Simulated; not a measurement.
Calculation: frozen-core CCSD(T)/cc-pVTZ // PBE0-D4/def2-TZVP.

Input:
```yaml
crystal:
  periodic: [false, false, false]
  atoms:
    - { symbol: Si, position_ang: [-1.265388, -0.210347, 0.257756] }
    - { symbol: C, position_ang: [0.077662, 0.938586, -0.16801] }
    - { symbol: C, position_ang: [1.330048, 0.838743, 0.039156] }
    - { symbol: Si, position_ang: [0.916149, -1.100897, 0.255239] }
    - { symbol: H, position_ang: [-1.916165, 0.167696, 1.531044] }
    - { symbol: H, position_ang: [-2.24444, -0.501684, -0.813496] }
    - { symbol: H, position_ang: [2.242256, 1.406925, 0.103925] }
    - { symbol: H, position_ang: [0.889032, -1.552205, -1.196956] }
basis:
  gaussian: { orbitals: cc-pVTZ }
correlation:
  method: ccsd_t
```

Output:

```
WARN dft: RAYON_NUM_THREADS=2 ignored (pool sized by the plan → 2); use --threads N
Functional definition: HF
1063 factors; integrals over basis functions are off by at most 1.1e-3 eV
mean field evaluation 1: about -17843.6548 eV, gradient 2.7e1 eV
mean field evaluation 2: about -17844.0308 eV, gradient 2.7e1 eV
mean field evaluation 4: about -17846.5390 eV, gradient 4.1e0 eV
mean field evaluation 8: about -17846.6234 eV, gradient 4.9e-1 eV
mean field evaluation 16: about -17846.6265 eV, gradient 2.5e-6 eV
mean field evaluation 32: about -17838.5987 eV, gradient 1.3e1 eV
mean field -17846.62654354 eV, -655.8514285971 hartree, gradient 2.5e-6 eV, S^2 0.000000; 0 other end points of the search recorded, 0 dependent functions left out; unrestricted orbitals would lower it
12 core orbitals not correlated
reference -17846.62654354 eV, -655.8514285971 hartree; 10, 10 occupied and 162, 162 virtual orbitals, 1063 factors
second order -15.03601267 eV of doubles, -0.00000000 eV of singles
cycle   1  -15.21146987 eV  change   -1.8e-1 eV  update   1.2e-1
cycle   2  -15.75663443 eV  change   -5.5e-1 eV  update   4.1e-2
cycle   3  -15.89437242 eV  change   -1.4e-1 eV  update   2.2e-2
cycle   4  -15.88854631 eV  change    5.8e-3 eV  update   6.9e-3
cycle   5  -15.88879534 eV  change   -2.5e-4 eV  update   4.0e-3
cycle   6  -15.88930282 eV  change   -5.1e-4 eV  update   1.4e-3
cycle   7  -15.88872771 eV  change    5.8e-4 eV  update   6.5e-4
cycle   8  -15.88888696 eV  change   -1.6e-4 eV  update   2.7e-4
cycle   9  -15.88888324 eV  change    3.7e-6 eV  update   1.0e-4
cycle  10  -15.88880726 eV  change    7.6e-5 eV  update   4.1e-5
cycle  11  -15.88883480 eV  change   -2.8e-5 eV  update   1.7e-5
cycle  12  -15.88883798 eV  change   -3.2e-6 eV  update   6.0e-6
perturbative correction -0.92900618 eV, -0.0341403473 hartree
Total energy: -17863.44438770 eV, -656.4694729704 hartree
```

Cost: roughly 50 core-seconds.
